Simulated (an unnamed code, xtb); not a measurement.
One start, two levels: Ga(Me)2(NH2) (intended: SMILES [CH3][Ga]([CH3])[NH2]), every atom displaced at random, sigma 0.10 A.

```xyz
12

Ga     0.1147     0.0315    -0.0861
C      1.3531    -1.2265     0.6326
H      2.2044    -1.5252    -0.2929
H      0.8557    -2.4418     0.7447
H      1.8950    -1.0140     1.4009
C     -1.9137     0.0115    -0.3609
H     -2.2179    -0.1384    -1.2627
H     -2.4935     0.9266     0.0355
H     -2.3478    -0.9774     0.2656
N      0.6832     1.7786    -0.2899
H      0.1406     2.4760    -0.5241
H      1.7261     2.0992    -0.2625
```
Charge 0, spin multiplicity 1.

With GFN2-xTB as run in xtb the first stationary point (very flat minimum (lowest mode 3i cm⁻¹; its symmetry is not resolved)) lies 53.9 kcal/mol below the start; the intended bonds are there; point group C1.

Question: What does PBE0/def2-TZVP, restricted (unnamed code) give from the same start?

Answer: The same connectivity: the first stationary point (minimum) lies 62.4 kcal/mol below the start; the intended bonds are there; point group C2v.
Distances (Å): Ga1–C2 1.968, Ga1–C6 1.968, Ga1–N10 1.825, C2–H3 1.091, C2–H4 1.093, C2–H5 1.093, C6–H7 1.093, C6–H8 1.091, C6–H9 1.093, N10–H11 1.006, N10–H12 1.006; angles (°): C2–Ga1–C6 126.1, C2–Ga1–N10 117.0, C6–Ga1–N10 117.0, Ga1–C2–H3 111.8, Ga1–C2–H4 110.6, Ga1–C2–H5 110.6, H3–C2–H4 108.3, H3–C2–H5 108.3, H4–C2–H5 107.1, Ga1–C6–H7 110.6, Ga1–C6–H8 111.8, Ga1–C6–H9 110.7, H7–C6–H8 108.3, H7–C6–H9 107.1 (the first ones only).  Bonds are judged by distance (1.2 times the sum of covalent radii, 1.32 for bridging hydrogen, 1.5 where pieces are held stiffly; atoms across a flat four-ring of two O, N, S or halogen bridges, and doubly bridged s-block atoms, are not joined).
